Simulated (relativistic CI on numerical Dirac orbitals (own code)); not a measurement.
**Fm⁶⁶⁺: q coefficients and field-shift factors**

These numbers are calculated, not measured: Dirac-Coulomb-Breit CI, KLI orbitals optimised for each configuration, derivatives by finite differences, unscaled Slater integrals, QED left out (own radial code, finite nucleus).

Configuration list (outside the closed core [Ar] 3d10): 4s²4p⁴, 4s²4p³4d, 4s4p⁵, 4s²4p²4d², 4p⁶, 4s²4p³4f, 4s4p⁴4d, 4s²4p²4f². Levels of other configurations are missing.

With x = (α/α₀)² − 1 an excitation energy changes as ω = ω₀ + qx; K = 2q/ω₀ is the relative enhancement. Terms are leading LS components, so labels can repeat. The field-shift factor is F = δν/δ⟨r²⟩ for the transition from the lowest level.

Lowest level 4s²4p⁴ ³P2.

```
        Level  ω₀ (cm⁻¹)   q (cm⁻¹)  F (GHz/fm²)
   4s²4p⁴ ¹S0     112499       4913         10.9
4s²4p³4d ³D°2    2054790     148700          166
4s²4p³4d ³P°0    2095023     151000          174
4s²4p³4d ³D°1    2107361     158200          129
4s²4p³4d ³F°3    2108610     151800          176
4s²4p³4d ³F°4    2842031     952300          272
4s²4p³4d ³D°2    2908226     979600          165
4s²4p³4d ³D°3    3039452     974400          256
4s²4p³4d ³D°1    3089823     979100          239
   4s²4p⁴ ³P1    3903404  5.901e+06        -4950
   4s²4p⁴ ¹D2    3954653  5.883e+06        -4940
4s²4p²4d² ³F2    4116510     327400          243
4s²4p²4d² ³P0    4234787     335300          242
4s²4p²4d² ³F3    4946725  1.134e+06          324
4s²4p²4d² ¹G4    4972656  1.095e+06          349
4s²4p²4d² ³P2    5001433  1.141e+06          319
4s²4p²4d² ³P1    5038001  1.158e+06          294
 4s²4p³4f ³F3    5166851  1.018e+06          263
 4s²4p³4f ³F2    5208690  1.022e+06          284
 4s²4p³4f ³D1    5229463  1.003e+06          304
 4s²4p³4f ³G4    5275632  1.055e+06          327
   4s4p⁵ ³P°2    5428665   6.31e+06       -30700
 4s²4p³4f ³G5    5438463  1.213e+06          435
```

At this charge energies of transitions that change n are usually good to better than 1 %, and those within a shell (Δn = 0) to a few per cent.

Problem. Which transition from the lowest level has the largest |K|?

Solution. 4s²4p⁴ ³P1 at 3903404 cm⁻¹, K = 3.02.
